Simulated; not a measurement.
Reactions of AlBH$_{8}$OSi$_{2}$, SMILES `[BH2][Al]([SiH3])[O][SiH3]`.

Computed with an electronic-structure code on PBE0-D4/def2-TZVP structures; ΔE is electronic, products minus reactants. CCSD(T)/CBS adds triple-zeta CCSD(T) − MP2 to the extrapolated MP2 energy (def2 sets, frozen cores). This one scheme is used for every species. DFT in def2-TZVPP. B3LYP here is the variant with VWN-RPA as its local correlation; programs differ in this. For Ge, Se outer-core shells are correlated without core-valence functions, which leaves a few kJ/mol of doubt a bond. Scalar relativity is left out up to krypton. One conformer a species, not always the lowest.

```tsv
reaction	B3LYP-D4 (kJ/mol)	ωB97M-V (kJ/mol)	CCSD/CBS(def2) (kJ/mol)	CCSD(T)/CBS(def2) (kJ/mol)
`[BH2][Al]([SiH3])[O][SiH3]` + `BCCCl` → `BBCCCl` + `[SiH3][O][AlH][SiH3]`	-31	-29	-23	-24
`[BH2][Al]([SiH3])[O][SiH3]` + H₂ → `[BH2][AlH][O][SiH3]` + SiH₄	-13	-19	-17	-12
`[BH2][Al]([SiH3])[O][SiH3]` + `[GeH3][SeH]` → `[SiH3][Se][GeH3]` + `[BH2][AlH][O][SiH3]`	-55	-62	-61	-60
`[BH2][Al]([SiH3])[O][SiH3]` + `NC=O` → `O=CN[SiH3]` + `[BH2][AlH][O][SiH3]`	-39	-47	-46	-44
`[BH2][Al]([SiH3])[O][SiH3]` + `NC(O)O` → `OC(O)N[SiH3]` + `[BH2][AlH][O][SiH3]`	-30	-36	-32	-30
`[BH2][Al]([SiH3])[O][SiH3]` → `O[BH][Al]([SiH3])[SiH3]`	99	101	109	102
`[BH2][Al]([SiH3])[O][SiH3]` → `[BH2][AlH][O][SiH3]` + `[SiH2]`	241	234	238	244
`[BH2][Al]([SiH3])[O][SiH3]` + `NB(N)O` → `NB(N)O[SiH3]` + `[BH2][AlH][O][SiH3]`	-89	-92	-90	-87
`[BH2][Al]([SiH3])[O][SiH3]` + `B[SiH2]O` → `BO[SiH2]B` + `[SiH3][O][AlH][SiH3]`	-177	-177	-171	-171
`[BH2][Al]([SiH3])[O][SiH3]` + `CC=N` → `BN=CC` + `[SiH3][O][AlH][SiH3]`	-165	-157	-145	-148
```

Largest T1 diagnostic: 0.016, for `NC=O`.

Wall-clock times of runs on species here (2 to 13 atoms): PBE0-D4/def2-TZVPP single point (21 runs), 0.05 to 6 s each; B97M-V/def2-TZVPP single point (16 runs), 0.15 to 13 s each; PBE0-D4/def2-TZVP relaxation (21 runs), 0.15 s to 2.4 min each; PBE0-D4/def2-TZVP vibrational analysis (16 runs), 0.15 s to 2.5 min each. They ran on 2 to 4 threads of various AMD EPYC, Arm Neoverse and Intel Xeon processors (where recorded). Some hosts were shared with other jobs. The program was a development build.
